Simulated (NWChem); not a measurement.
System: AlH4SO2F; SMILES of its parts S.[OH][Al]([OH])[F]

Input file for NWChem:

```
start job
memory heap 200 mb stack 900 mb global 1100 mb
geometry units angstroms noautosym nocenter noautoz
  Al     0.106739    -0.589660     0.129062
  F     -1.074286    -0.700593    -1.058051
  O     -0.407092    -0.488120     1.765860
  H     -0.295256    -1.208388     2.388060
  O      1.643179    -1.254402    -0.196841
  H      1.917542    -1.531079    -1.071835
  S      0.208577     1.933044     0.052989
  H     -1.006009     1.981672    -0.539806
  H     -0.311788     1.814077     1.299607
end
basis spherical
  Al library def2-svp
  F library def2-svp
  O library def2-svp
  H library def2-svp
  S library def2-svp
end
dft
  xc b3lyp
  iterations 150
  mulliken
end
task dft energy
esp
  recalculate
  probe 0.07
  range 0.3
  factor 1.0
  spacing 0.02
end
task esp
```

Excerpt of the output:

```
             Northwest Computational Chemistry Package (NWChem) 7.3.0
             --------------------------------------------------------

                             Geometry "geometry" -> ""
                             -------------------------

 Output coordinates in angstroms (scale by  1.889725989 to convert to a.u.)

  No.       Tag          Charge          X              Y              Z
 ---- ---------------- ---------- -------------- -------------- --------------
    1 Al                  13.0000     0.10673900    -0.58966000     0.12906200
    2 F                    9.0000    -1.07428600    -0.70059300    -1.05805100
    3 O                    8.0000    -0.40709200    -0.48812000     1.76586000
    4 H                    1.0000    -0.29525600    -1.20838800     2.38806000
    5 O                    8.0000     1.64317900    -1.25440200    -0.19684100
    6 H                    1.0000     1.91754200    -1.53107900    -1.07183500
    7 S                   16.0000     0.20857700     1.93304400     0.05298900
    8 H                    1.0000    -1.00600900     1.98167200    -0.53980600
    9 H                    1.0000    -0.31178800     1.81407700     1.29960700

 Effective nuclear repulsion energy (a.u.)     299.2408608970

                                 NWChem DFT Module
                                 -----------------

 Summary of "ao basis" -> "ao basis" (spherical)
 ------------------------------------------------------------------------------
       Tag                 Description            Shells   Functions and Types
 ---------------- ------------------------------  ------  ---------------------
 Al                         def2-svp                 8       18   4s3p1d
 F                          def2-svp                 6       14   3s2p1d
 O                          def2-svp                 6       14   3s2p1d
 H                          def2-svp                 3        5   2s1p
 S                          def2-svp                 8       18   4s3p1d

            General Information
            -------------------
          SCF calculation type: DFT
          Wavefunction type:  closed shell.
          No. of atoms     :     9
          No. of electrons :    58
           Alpha electrons :    29
            Beta electrons :    29
          Charge           :     0
          Spin multiplicity:     1
          Use of symmetry is: off; symmetry adaption is: off
          Maximum number of iterations: 150
          AO basis - number of functions:    98
                     number of shells:    46
          Convergence on energy requested:  1.00D-06
          Convergence on density requested:  1.00D-05
          Convergence on gradient requested:  5.00D-04

              XC Information
              --------------
                         B3LYP Method XC Potential
                     Hartree-Fock (Exact) Exchange  0.200
                        Slater Exchange Functional  0.800 local
                    Becke 1988 Exchange Functional  0.720 non-local
              Lee-Yang-Parr Correlation Functional  0.810
                  VWN I RPA Correlation Functional  0.190 local

             Grid Information
             ----------------
          Grid used for XC integration:  medium
          Radial quadrature: Mura-Knowles
          Angular quadrature: Lebedev.
          Tag              B.-S. Rad. Rad. Pts. Rad. Cut. Ang. Pts.
          ---              ---------- --------- --------- ---------
          Al                  1.25       88           9.0       590
          F                   0.50       49          10.0       434
          O                   0.60       49          11.0       434
          H                   0.35       45          12.0       434
          S                   1.00       88          11.0       590
          Grid pruning is: on
          Number of quadrature shells:   503
          Spatial weights used:  Erf1

      Superposition of Atomic Density Guess
      -------------------------------------

 Sum of atomic energies:        -889.81067080

[...]

                     NWChem Electrostatic Potential Fit Module
                     -----------------------------------------

 Atom parameters

 Number of atoms is                                    9
 Number of basis functions is                         98

 Grid parameters

 Maximum number of grid points is                  40479
 Number of grid points is                          40478
 Grid range                                     0.300000 nm
 Grid spacing                                   0.020000 nm
 Probe radius                                   0.070000 nm
 Atom radius factor                             1.000000

 Atomic radii

    1    0.100000
    8    0.136000
    9    0.128000
   13    0.195000
   16    0.174000
 FASTESP  F
  using M.O. file = ./job.movecs

    Atom              Coordinates                           Charge

                                                  ESP

    1 Al    0.010674   -0.058966    0.012906    1.186420
    2 F    -0.107429   -0.070059   -0.105805   -0.525223
    3 O    -0.040709   -0.048812    0.176586   -0.855239
    4 H    -0.029526   -0.120839    0.238806    0.406617
    5 O     0.164318   -0.125440   -0.019684   -0.835524
    6 H     0.191754   -0.153108   -0.107184    0.393125
    7 S     0.020858    0.193304    0.005299   -0.173795
    8 H    -0.100601    0.198167   -0.053981    0.192773
    9 H    -0.031179    0.181408    0.129961    0.210847
                                            ------------
                                               -0.000000

 Dipole moment                                  0.897532

 Quadrupole moment Qxx                        -13.992852
                   Qyy                         15.489384
                   Qzz                         -1.496532

 RMS deviation kJ/mol                           0.054330

 RRMS %                                        18.717848
```

Level: B3LYP/def2-SVP. The geometry was optimised at PBE0/def2-SVP.
